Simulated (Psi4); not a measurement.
C5H5Ga (SMILES [Ga+].c1cc[cH-]c1), singlet, geometry from GFN2-xTB (such geometries of metal compounds can be far from the true shape), with bond 7-2 at 2.0 times its length; CAM-B3LYP/STO-3G run with Psi4.

Psi4 was given this input:
```
memory 2 GB

molecule {
0 1
Ga    0.82046811    0.07834816   -0.84393474
C    -0.22664510   -1.09131291    1.11797043
C    -1.23694331   -0.96981387    0.14704436
C    -1.52780411    0.39740014   -0.00880099
C    -0.69726776    1.12088583    0.86580735
C     0.10689274    0.20081057    1.56219039
H     0.50764402   -2.94150951    1.95118565
H    -1.77666302   -1.78585216   -0.30787105
H    -2.32860640    0.80860100   -0.60360638
H    -0.75256370    2.18150219    1.05606823
H     0.77342765    0.43554862    2.37753887
}

set {
  basis sto-3g
  scf_type dfdirj+link
}

energy('cam-b3lyp')
print_variables()
```

Q: What does Psi4 print? Leave out banner, timings and long lists.

A: 
```
   => Loading Basis Set <=

    Name: STO-3G
    Role: ORBITAL
    Keyword: BASIS

Traceback (most recent call last):
  File "psi4", line 375, in <module>
  File "<string>", line 32, in <module>
  File "site-packages/psi4/driver/driver.py", line 533, in energy
  File "site-packages/psi4/driver/procrouting/proc.py", line 2760, in run_scf
  File "site-packages/psi4/driver/procrouting/proc.py", line 1939, in scf_helper
  File "site-packages/psi4/driver/procrouting/proc.py", line 1433, in scf_wavefunction_factory
  File "site-packages/psi4/driver/procrouting/proc.py", line 1397, in build_functional_and_disp
  File "site-packages/psi4/driver/procrouting/dft/superfunctionals.py", line 135, in build_superfunctional

psi4.driver.p4util.exceptions.ValidationError: SCF: SCF_TYPE (DFDIRJ+LINK) not supported for range-separated functionals, plese use SCF_TYPE = 'DF' to automatically select the correct JK build.

Printing out the relevant lines from the Psithon --> Python processed input file:
    H     0.77342765    0.43554862    2.37753887
    """)
    core.IO.set_default_namespace("")
    core.set_global_option("BASIS", "sto-3g")
    core.set_global_option("SCF_TYPE", "dfdirj+link")
--> energy('cam-b3lyp')
    print_variables()

!----------------------------------------------------------------------------------!
!                                                                                  !
!  SCF: SCF_TYPE (DFDIRJ+LINK) not supported for range-separated functionals,      !
!     plese use SCF_TYPE = 'DF' to automatically select the correct JK build.      !
!                                                                                  !
!----------------------------------------------------------------------------------!
```

The input was rejected before any calculation.
